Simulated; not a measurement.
Reactions of AlClH₆OSi₂ (`O[SiH]([SiH3])[AlH][Cl]`).

Computed with an electronic-structure code on PBE0-D4/def2-TZVP structures; ΔE is electronic, products minus reactants. CBS: MP2 limit from def2 TZ/QZ plus the TZ coupled-cluster correction, frozen cores. This one scheme is used for every species. DFT in def2-TZVPP. def2 core potentials past Kr. For Sb, Se outer-core shells are correlated without core-valence functions, which leaves a few kJ/mol of doubt a bond. Scalar relativity is left out up to krypton. Each species was taken in one conformer, which may not be the lowest.

```csv
reaction,CCSD(T)/CBS(def2) (kJ/mol)
`O[SiH]([SiH3])[AlH][Cl]` + `[CH3][SbH][OH]` → `[OH][SbH][CH2][SiH3]` + `O[SiH2][AlH][Cl]`,?
`O[SiH]([SiH3])[AlH][Cl]` + CH₃OH → `CO[SiH](O)[SiH3]` + `[AlH2][Cl]`,-108
`O[SiH]([SiH3])[AlH][Cl]` + `N[SiH3]` → `[SiH3][NH][AlH][Cl]` + `O[SiH2][SiH3]`,-105
`O[SiH]([SiH3])[AlH][Cl]` + `CSP` → `C[S][AlH][Cl]` + `O[SiH]([SiH3])P`,-128
`O[SiH]([SiH3])[AlH][Cl]` + H₂O → `O[SiH](O)[SiH3]` + `[AlH2][Cl]`,?
`O[SiH]([SiH3])[AlH][Cl]` + `O[SiH2][SeH]` → `O[SiH]([SiH3])[SeH]` + `O[SiH2][AlH][Cl]`,4
`O[SiH]([SiH3])[AlH][Cl]` + `OBS` → `O[SiH2][SiH3]` + `SB[O][AlH][Cl]`,-143
```

**Question.** Fill in the missing values. (An estimate is asked.)

**Answer.** Computed: `O[SiH]([SiH3])[AlH][Cl]` + `[CH3][SbH][OH]` → `[OH][SbH][CH2][SiH3]` + `O[SiH2][AlH][Cl]`: -3.2 kJ/mol; `O[SiH]([SiH3])[AlH][Cl]` + H₂O → `O[SiH](O)[SiH3]` + `[AlH2][Cl]`: -102.1 kJ/mol.

Largest T1 diagnostic: 0.014, for `[OH][SbH][CH2][SiH3]`.

Wall times of runs on species here (3 to 13 atoms): PBE0-D4/def2-TZVPP single point (19 runs), 0.2 to 8.5 s each on 2 to 4 threads; PBE0-D4/def2-TZVP vibrational analysis (17 runs), 0.8 s to 5.3 min each on 2 to 4 threads, plus one NVIDIA H100 GPU for one of the runs. They ran on various AMD EPYC and Arm Neoverse processors (where recorded). Some hosts and some GPUs were shared with other jobs. The program was a development build.
